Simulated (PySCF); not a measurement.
How do the members of this family differ from one of them?

PySCF, CAM-B3LYP/def2-SVPD, density fitting, gas phase; each molecule at its own GFN2-xTB geometry, one conformer. Singlet excitations by full TDDFT with frozen cores and triplets by Tamm–Dancoff TDDFT. 

Torsions of the conformers computed, which needn't be the lowest (atom-mapped SMILES):
- `[CH3:1][S:2][c:3]1[cH:4][cH:5][n:6][n:7][n:8]1`: C1–S2–C3–C4 180°
- `[CH3:1][S:2][c:3]1[cH:4][c:5]([CH3:6])[n:7][n:8][n:9]1`: C1–S2–C3–C4 180°
- `[CH3:1][O:2][C:3](=[O:4])[c:5]1[cH:6][cH:7][n:8][n:9][n:10]1`: C1–O2–C3–O4 0°, O2–C3–C5–C6 180°
- `[O:1]=[CH:2][c:3]1[cH:4][cH:5][n:6][n:7][n:8]1`: O1–C2–C3–C4 0°
- `[cH:1]1[cH:2][c:3]([CH:4]2[CH2:5][CH2:6]2)[n:7][n:8][n:9]1`: C2–C3–C4–C5 146°
- `[F:1][C:2]([F:3])([F:4])[c:5]1[cH:6][cH:7][n:8][n:9][n:10]1`: F1–C2–C5–C6 -87°
- `[CH3:1][S:2][c:3]1[cH:4][c:5]([Cl:6])[n:7][n:8][n:9]1`: C1–S2–C3–C4 180°

Reference: `CSc1ccnnn1`, with HOMO energy -8.46 eV, LUMO energy -0.74 eV, lowest singlet excitation 3.57 eV, lowest triplet excitation 2.62 eV, mean polarisability 87.5 au and dipole moment 3.77 D.

Changes against it:

```
        molecule                change  Δ HOMO energy (eV)  Δ LUMO energy (eV)  Δ lowest singlet excitation (eV)  Δ lowest triplet excitation (eV)  Δ mean polarisability (au)  Δ dipole moment (D)
     O=Cc1ccnnn1  SCH3 replaced by CHO               -0.53               -1.41                             -0.39                             -0.10                       -21.2                -1.05
 c1cc(C2CC2)nnn1  SCH3 replaced by cPr               +0.14               +0.19                             +0.03                             +0.02                        -1.6                +1.44
FC(F)(F)c1ccnnn1  SCH3 replaced by CF3               -0.68               -0.78                             -0.04                             -0.05                       -22.2                +0.71
       Fc1ccnnn1    SCH3 replaced by F               -0.51               -0.48                              0.00                             -0.02                       -35.4                +0.89
  CSc1cc(Cl)nnn1      H replaced by Cl               -0.21               -0.31                             +0.01                             +0.01                       +17.0                +0.15
```

Rows whose labels were lost:

| row | Δ HOMO energy (eV) | Δ LUMO energy (eV) | Δ lowest singlet excitation (eV) | Δ lowest triplet excitation (eV) | Δ mean polarisability (au) | Δ dipole moment (D) |
| --- | --- | --- | --- | --- | --- | --- |
| P | -0.29 | -0.86 | -0.22 | -0.05 | -4.5 | -0.49 |
| Q | -0.05 | -0.15 | -0.03 | -0.04 | -9.0 | +1.15 |
| R | +0.14 | +0.09 | -0.02 | 0.00 | +13.9 | -0.05 |

Which row belongs to which of `[SiH3]c1ccnnn1` (SCH3 replaced by SiH3), `CSc1cc(C)nnn1` (H replaced by CH3) and `COC(=O)c1ccnnn1` (SCH3 replaced by COOCH3)?

P = `COC(=O)c1ccnnn1`, Q = `[SiH3]c1ccnnn1` and R = `CSc1cc(C)nnn1`. P and Q are told apart most clearly by the dipole moment (-0.49 against +1.15 D); P and R are told apart most clearly by the mean polarisability (-4.5 against +13.9 au); Q and R are told apart most clearly by the mean polarisability (-9.0 against +13.9 au).

Fit a straight line for the change of the lowest singlet excitation against that of the LUMO energy over the labelled rows, and test it on P, Q and R.

Over the 5 labelled rows the slope is 0.261 eV/eV, the intercept +0.07 eV, r = 0.88 and the standard error 0.098 eV. P: predicted -0.16, computed -0.22 eV; Q: predicted +0.03, computed -0.03 eV; R: predicted +0.09, computed -0.02 eV. The mean miss is 0.078 eV, against 0.083 eV for guessing the labelled rows' mean: the line helps only a little.

Time and hardware: 9 timed runs behind this (TDDFT CAM-B3LYP/def2-SVPD; inputs of 9 to 16 atoms) took 24 to 91 s of wall time each (median 60 s), on one thread of various Arm Neoverse and Intel Xeon processors (where recorded). Some hosts were shared with other jobs.
